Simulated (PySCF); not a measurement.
PySCF was given this input:
```python
from pyscf import gto, scf

mol = gto.Mole()
mol.atom = '''
    Si   -0.000000   -0.000000   -0.516503
    C     0.000000    0.000000    1.205175
'''
mol.basis = 'cc-pvtz'
mol.charge = 0
mol.spin = 2
mol.verbose = 4
mol.build()

mf = scf.UHF(mol)
mf.kernel()
mf.analyze()
```

**Question.** Give the total energy at the level HF/cc-pVTZ (PySCF).

**Answer.** -326.6442 Eh

**Question.** Estimate the <S^2> that HF/cc-pVTZ returns for this input.

**Answer.** 2.538

**Question.** Predict the number of basis functions from HF/cc-pVTZ.

**Answer.** 64

**Question.** Give the nuclear repulsion energy at the level HF/cc-pVTZ.

**Answer.** 25.8184 Eh

**Question.** What is the computed dipole moment (HF/cc-pVTZ)?

**Answer.** 0.51 D

These values belong to the state on which the SCF converged, which isn't shown to be the lowest.
